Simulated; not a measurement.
F⁻ ··· CHF₃

The pair of F⁻ (SMILES [F-], atom 1) and CHF₃ (SMILES FC(F)F, atoms 2–6), both closed shells, in one local arrangement (a lower one may exist), relaxed at PBE0-D4/def2-TZVPD:

F1  (0.056, 0.276, -2.250)
F2  (-0.032, 1.129, 1.047)
C3  (-0.009, -0.044, 0.359)
F4  (1.063, -0.724, 0.847)
F5  (-1.098, -0.734, 0.792)
H6  (0.020, 0.098, -0.795)
(Å)

Computed with an electronic-structure code (basis: def2-TZVPPD, with def2-QZVPPD for the basis limit); correlated methods freeze the cores. B3LYP uses VWN-RPA correlation. Extrapolation: Hartree–Fock as exp(−7.88 √X), correlation as X^−2.97. Interaction energies count from these two fragments, frozen as in the pair, with the counterpoise correction; negative means bound.

Task: What is the interaction energy by CCSD(T) at an estimated basis limit (MP2 extrapolated from triple and quadruple zeta, plus CCSD(T) − MP2 in triple zeta)? (An estimate is asked for; the value comes from the calculation.)

Result: By the calculation: -132.7 kJ/mol. Hartree–Fock alone gives -128.5 kJ/mol at the basis limit. It counts from the two fragments frozen as in the pair.

The same quantity by other methods in triple zeta, and each one's difference from that estimate:
| method | E_int (kJ/mol) | difference |
| --- | --- | --- |
| PBE-D4 | -128.4 | 4.3 |
| revPBE-D4 | -120.1 | 12.6 |
| BLYP-D4 | -122.6 | 10.1 |
| r2SCAN-D4 | -133.0 | -0.3 |
| B97M-V | -127.3 | 5.4 |
| PBE0-D4 | -136.2 | -3.5 |
| B3LYP-D4 | -131.9 | 0.8 |
| HSE06-D4 | -136.1 | -3.4 |
| wB97X-V | -130.8 | 1.9 |
| wB97M-V | -131.9 | 0.8 |
| B2PLYP | -127.7 | 5.0 |
| HF | -128.0 | 4.6 |
| MP2 | -124.5 | 8.1 |
| CCSD | -127.1 | 5.6 |
| CCSD(T) | -126.6 | 6.1 |
Differences are method less estimate.

Task: Which atoms make the shortest contact between the fragments?

Result: F1 and H6, 1.47 Å apart.

Energy to bend the free fragments (PBE0-D4 minima) into their shapes in the pair, CCSD(T)/def2-TZVPPD: CHF₃ 19.7 kJ/mol. This must be added to the interaction energy to get the binding energy from relaxed fragments.

Basis-set superposition shift (counterpoise-corrected less uncorrected): CCSD(T) 5.4; MP2 5.3; HF 0.3; PBE0-D4 0.4; wB97M-V 0.3 kJ/mol.

No T1 diagnostic of these runs exceeds 0.023.

For scale, one of the runs: CCSD(T)/def2-TZVPPD, 214 basis functions, launched by `dft run in.yaml --threads 4 --pin off --events-out ev --progress --plain --max-ram 9574MiB`. Hardware: 4 CPU threads of an Arm Neoverse V1, shared host. Wall time 46 s; peak host memory 2.4 GiB.
